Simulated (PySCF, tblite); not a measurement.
Isomers of C5H10Cl2OSi2, one GFN2-xTB conformer each. Single-point energies are computed at PBE0/pcSseg-1 (PySCF, gas phase, no added dispersion term), electronic only.

Task: Rank them by PBE0/pcSseg-1 energy, lowest first (kJ/mol).
A. `[CH:1]#[C:2][C@@H:3]([Cl:4])[Si@@H:5]([O:6][CH3:7])[SiH2:8][CH2:9][Cl:10]` with C2–C3–Si5–O6 -51°, C3–Si5–O6–C7 -52°, C3–Si5–Si8–C9 -65°, Si5–Si8–C9–Cl10 176°
B. `[OH:1][CH2:2][CH2:3][C:4]1=[C:5]([CH:6]([Cl:7])[Cl:8])[SiH2:9][SiH2:10]1` with H–O1–C2–C3 173°, O1–C2–C3–C4 -55°, C2–C3–C4–C5 -153°, C4–C5–C6–Cl7 65°
C. `[CH:1]#[C:2][C@@H:3]([Cl:4])[SiH2:5][Si@H:6]([CH2:7][Cl:8])[O:9][CH3:10]` with C2–C3–Si5–Si6 -56°, C3–Si5–Si6–C7 -58°, Si5–Si6–C7–Cl8 -175°, Si5–Si6–O9–C10 180°

Result: B (0.0), A (16.0), C (19.1).

As drawn, the lowest has a four-membered ring, an O–H bond and a C=C bond outside aromatic rings, which the highest lacks; the highest has a C≡C bond and an Si–O bond, which the lowest lacks. Neighbours about 10 kJ/mol apart or less (C#C[C@@H](Cl)[Si@@H](OC)[SiH2]CCl and C#C[C@@H](Cl)[SiH2][Si@H](CCl)OC) can change places with a better method, another conformer or zero-point energy. GFN2-xTB itself gives, in the same order: 43.1, 10.3, 0.0. GFN2-xTB puts C#C[C@@H](Cl)[SiH2][Si@H](CCl)OC lowest instead; measured from each level's own lowest isomer, the values differ by up to 43.1 kJ/mol (OCCC1=C(C(Cl)Cl)[SiH2][SiH2]1: 43.1 against 0.0).

Task: Which frontier levels, dipoles and rotational constants go with these structures?

Result: 
```
                           SMILES  HOMO (eV, PBE0/pcSseg-1)  LUMO (eV)  dipole (D)        A, B, C (MHz)
    OCCC1=C(C(Cl)Cl)[SiH2][SiH2]1                     -7.50      -1.22        3.18  894.3, 531.8, 423.9
C#C[C@@H](Cl)[Si@@H](OC)[SiH2]CCl                     -7.68      -1.05        1.73   1188, 352.8, 325.0
 C#C[C@@H](Cl)[SiH2][Si@H](CCl)OC                     -7.69      -0.75        1.83  961.0, 418.9, 361.2
```

Task: What happens when harmonic zero-point energies from GFN2-xTB frequencies are added?

Result: 
```json
{"SMILES": "OCCC1=C(C(Cl)Cl)[SiH2][SiH2]1", "ZPE (kJ/mol)": "345.7", "electronic (kJ/mol)": "0.0", "with ZPE (kJ/mol)": "0.0"}
{"SMILES": "C#C[C@@H](Cl)[Si@@H](OC)[SiH2]CCl", "ZPE (kJ/mol)": "341.8", "electronic (kJ/mol)": "16.0", "with ZPE (kJ/mol)": "12.1"}
{"SMILES": "C#C[C@@H](Cl)[SiH2][Si@H](CCl)OC", "ZPE (kJ/mol)": "342.0", "electronic (kJ/mol)": "19.1", "with ZPE (kJ/mol)": "15.4"}
```

The zero-point energies span 3.9 kJ/mol. The order is unchanged.

Task: As an exercise, what shares would exp(−E/RT) give at 2000 K from these electronic energies alone (no entropy, no degeneracies)?

Result: RT = 16.629 kJ/mol: OCCC1=C(C(Cl)Cl)[SiH2][SiH2]1 58.9 %, C#C[C@@H](Cl)[Si@@H](OC)[SiH2]CCl 22.5 %, C#C[C@@H](Cl)[SiH2][Si@H](CCl)OC 18.7 %.

Wall time of the runs with 20 atoms in the input: PBE0/pcSseg-1 NMR shielding in PySCF (3 runs), 2 to 2.1 min each. They ran on one thread of Arm Neoverse N1. Each time covers all that its run computed. The hosts were shared with other jobs.
